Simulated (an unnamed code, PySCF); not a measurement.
Pair of molecules: C2H2 (SMILES C#C) (first 4 atoms) with H4OSi (SMILES O[SiH3]); geometry from B3LYP-D3(BJ)/def2-TZVP.
(charge 0, multiplicity 1):
```xyz
10

C      0.135     0.803     0.537
C      0.225    -0.389     0.456
H      0.058     1.861     0.606
H      0.309    -1.446     0.381
O     -1.087    -0.082     3.467
Si     0.205    -0.029     4.490
H     -0.897    -0.010     2.523
H      1.160    -1.137     4.234
H     -0.343    -0.154     5.856
H      0.953     1.248     4.370
```

Monomers are frozen at their geometry in the pair; levels with a basis set take the counterpoise correction.

Correlated levels freeze the cores. CBS(a, b) extrapolates the correlation energy as X⁻³ and adds the Hartree–Fock energy of set b.

Run with the unnamed code; PySCF for the dispersion terms.

PBE/def2-TZVPPD gives -3.00 kcal/mol for the interaction energy.

Q: Predict the shift from PBE, with its sign, for: PBE-D3(BJ)/def2-TZVPPD, r2SCAN/def2-TZVPPD, PBE0/def2-TZVPPD, wB97M-V/def2-TZVPPD, B2PLYP/def2-TZVPPD, MP2/CBS(aug-cc-pV(D+d)Z, aug-cc-pV(T+d)Z), MP2/CBS(aug-cc-pV(D+d)Z, aug-cc-pV(T+d)Z) + ΔCCSD(T)/aug-cc-pV(D+d)Z.

A: PBE-D3(BJ)/def2-TZVPPD -1.21; r2SCAN/def2-TZVPPD -0.56; PBE0/def2-TZVPPD 0.05; wB97M-V/def2-TZVPPD -0.69; B2PLYP/def2-TZVPPD 0.41; MP2/CBS(aug-cc-pV(D+d)Z, aug-cc-pV(T+d)Z) -0.74; MP2/CBS(aug-cc-pV(D+d)Z, aug-cc-pV(T+d)Z) + ΔCCSD(T)/aug-cc-pV(D+d)Z -0.53 kcal/mol. 2 of 7 lie above PBE; the widest gap is to PBE-D3(BJ)/def2-TZVPPD.
